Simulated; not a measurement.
`C#C[Si](Cl)(Cl)Cl` + NH₃ → `N[Si](Cl)(Cl)Cl` + acetylene  (ligand exchange at the Si–C bond)

Isolated molecules relaxed with PBE0-D4/def2-TZVP; ΔE leaves out vibrations. CBS: MP2 limit from def2 TZ/QZ plus the TZ coupled-cluster correction, frozen cores. This one scheme is used for every species. DFT in def2-TZVPP. B3LYP here is the variant with VWN-RPA as its local correlation; programs differ in this. HSE06 is defined as in plane-wave codes. Each species was taken in one conformer, which may not be the lowest.

```csv
level,ΔE (kJ/mol)
HSE06-D4,-29.6
BHLYP-D4,-36.5
PBE,-25.8
B3LYP,-32.5
BHLYP,-38.2
HF/def2-TZVPP,-42.2
MP2/def2-TZVPP,-26.3
SCS-MP2/def2-QZVPP,-28.6
```

(1) What does CCSD(T)/CBS give? (An estimate is asked.)

(2) What do rigid-rotor, harmonic-oscillator terms from PBE0-D4/def2-TZVP frequencies (298.15 K, 1 bar) make of the CCSD(T)/CBS value? (Best estimate.)

Largest T1 diagnostic among the species: 0.013.

Answers

(1) The calculation gave: -31.4 kJ/mol. The listed levels differ from it by 1.8, -5.1, 5.6, -1.1, -6.8, -10.8, 5.1, 2.8 kJ/mol.

(2) Computed: ΔZPE = -2.3 kJ/mol, ΔH = -34.8 kJ/mol, ΔS = 5 J/(mol·K), ΔG = -36.2 kJ/mol.

From r2SCAN to r2SCAN0 (25 % exact exchange), in def2-TZVPP and without D4, ΔE moves by −3.9 kJ/mol. Leaving LDA and LC-ωPBE aside and taking each functional with its dispersion term where it has one, the values, not all of them listed here, spread over 13.2 kJ/mol, from CAM-B3LYP-D4 to revPBE-D4. LDA lies −9.4 kJ/mol from PBE without D4.

CCSD(T)/CBS has its own doubt, a few kJ/mol and more with outer-core shells, so smaller differences from it don't rank the levels.

Wall times of runs on species here (4 to 7 atoms): revPBE-D4/def2-TZVPP single point (4 runs), 0.3 to 1.6 s each on 2 to 4 threads; BHLYP-D4/def2-TZVPP single point (4 runs), 0.4 to 3.2 s each on 2 to 4 threads; CCSD(T)/def2-QZVPP single point (2 runs), 10 s each on 2 threads; PBE0-D4/def2-TZVP vibrational analysis (4 runs), 6 s to 1.9 min each on 2 to 4 threads. They ran on AMD EPYC 7R13 or Arm Neoverse V2 (where recorded). Some hosts were shared, and the program was a development build.
